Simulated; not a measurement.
Ionisation ladder of berkelium, from Bk39+ to Bk47+. Each ion is in the ground configuration listed by NIST, and IE = E(next ion) - E(this ion). Method: Dirac Kohn-Sham, BLYP, spin-unpolarised, spherical densities, point nucleus; open shells are shared between the two j in proportion to 2j + 1; computed with a radial shooting solver on a logarithmic mesh with Libxc functionals.

species   configuration  IE, Delta-SCF (eV)  -e(HOMO) (eV)   HOMO  IE, NIST (eV)    kind  error (eV)
Bk39+    [Kr] 4d10 4f12              1813.4         1769.5  4f7/2           1720  theory       +93.4
Bk40+    [Kr] 4d10 4f11              1886.6         1842.1  4f7/2           1800  theory       +86.6
Bk41+    [Kr] 4d10 4f10              1960.9         1915.7  4f7/2           1890  theory       +70.9
Bk42+     [Kr] 4d10 4f9              2036.2         1990.3  4f7/2           1970  theory       +66.2
Bk43+     [Kr] 4d10 4f8              2112.6         2066.0  4f7/2           2050  theory       +62.6
Bk44+     [Kr] 4d10 4f7              2190.0         2142.7  4f7/2           2140  theory       +50.0
Bk45+     [Kr] 4d10 4f6              2268.5         2220.5  4f7/2           2240  theory       +28.5
Bk46+     [Kr] 4d10 4f5              2347.9         2299.2  4f7/2           2320  theory       +27.9
Bk47+     [Kr] 4d10 4f4              2428.4         2379.0  4f7/2           2410  theory       +18.4

Reference values: NIST Atomic Spectra Database (exp. = measured, semi-emp. = semi-empirical, theory = theoretical value adopted there). The ionisation energy per charge of the ion left behind rises most, in proportion, at Bk40+ ([Kr] 4d10 4f11), from 45.334 to 46.015 eV. Spin polarisation and multiplet splitting are left out, so open shells lie too high by an amount that depends on their filling. Sharing an open shell by 2j + 1 raises it above the true ground level by a part of the spin-orbit splitting, which enters the differences from NIST.

Beside tabulated values, note that spin-unpolarised runs miss the spin-polarisation part of the exchange energy of open shells.

Cost: 10 timed runs behind this took 0.13 to 3.7 s of wall time each (median 0.14 s), on one thread (processor not recorded).
